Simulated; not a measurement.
Results of a calculation; reference values are marked as such.
Charge is removed step by step from the 6p3/2 level of Db+, starting from [Hg] 5f14 6p(1/2: 2, 3/2: 4) 6d2 7s2. Level of theory: Dirac Kohn-Sham, PBEsol, spin-unpolarised, spherical densities, point nucleus; open shells fill j = l - 1/2 first (a radial shooting solver on a logarithmic mesh with Libxc functionals).

| removed (e) | E - E(0) (eV) | eigenvalue (eV) | E minus straight line (eV) |
|---|---|---|---|
| 0 | 0.000 | -40.259 | 0.000 |
| 0.1 | 4.084 | -41.422 | -0.542 |
| 0.2 | 8.285 | -42.599 | -0.966 |
| 0.3 | 12.604 | -43.789 | -1.273 |
| 0.4 | 17.043 | -44.992 | -1.459 |
| 0.5 | 21.603 | -46.207 | -1.525 |
| 0.6 | 26.285 | -47.434 | -1.468 |
| 0.7 | 31.090 | -48.672 | -1.289 |
| 0.8 | 36.020 | -49.920 | -0.985 |
| 0.9 | 41.074 | -51.178 | -0.556 |
| 1 | 46.256 | -52.446 | 0.000 |

Removing the whole electron costs 46.256 eV by Delta-SCF, against 40.259 eV from minus the eigenvalue at the starting occupation. Slater's transition state (half an electron removed) gives 46.207 eV. Integrating minus the eigenvalue over the occupation (Janak's theorem) gives 46.256 eV. The mean slope of the eigenvalue, de/dn, is 12.2 eV per electron.

Cost: 11 timed runs behind this took 0.26 to 0.27 s of wall time each (median 0.26 s), on one thread (processor not recorded).
